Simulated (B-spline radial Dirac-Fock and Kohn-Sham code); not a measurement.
**Conversion-electron coefficients: Lr, 352 keV**

Z = 103 (lawrencium), transition energy 352 keV. The computed values come from a radial B-spline solver: a Dirac-Hartree-Slater potential of the neutral atom with a Latter tail (no hole, which puts coefficients of high multipoles low close above an edge), finite nucleus with surface currents. Subshells that would emit electrons below 1 keV are left out.

```
subshell  electron energy (keV)        E1        E3        E5        M2        M4
       K                 198.19    0.0287     0.172     0.773      3.00      8.92
      L1                 321.85   0.00424     0.142      2.74     0.909      8.39
      L2                 322.71   0.00157     0.696      18.3     0.171      2.59
      L3                 329.61  0.000711     0.123      2.69    0.0621      6.95
      M1                 344.09   0.00100    0.0432     0.977     0.239      2.60
      M2                 344.51  0.000405     0.205      5.99    0.0495     0.832
      M3                 346.15  0.000198    0.0380     0.878    0.0192      2.41
      M4                 346.81  6.90e-06  0.000988     0.405  0.000386    0.0650
      M5                 347.12  7.08e-06  0.000871     0.141  2.11e-05    0.0484
      N1                 349.84  0.000284    0.0130     0.307    0.0695     0.788
      N2                 350.04  0.000114    0.0599      1.80    0.0144     0.249
      N3                 350.50  5.67e-05    0.0112     0.262   0.00565     0.727
      N4                 350.81  2.29e-06  0.000336     0.141  0.000132    0.0227
      N5                 350.89  2.35e-06  0.000298    0.0491  7.04e-06    0.0169
      N6                 351.31  1.25e-08  8.08e-07  0.000226  5.24e-08  5.84e-05
      N7                 351.33  1.67e-08  3.52e-07  0.000194  3.65e-08  7.55e-06
   total                           0.0375      1.53      36.3      4.57      35.2
```

Problem. For a pure E5 transition, what fraction of decays emits a photon?

Solution. 1/(1 + α) = 0.0268 with the total α = 36.3; the total includes the outer subshells that are not listed.
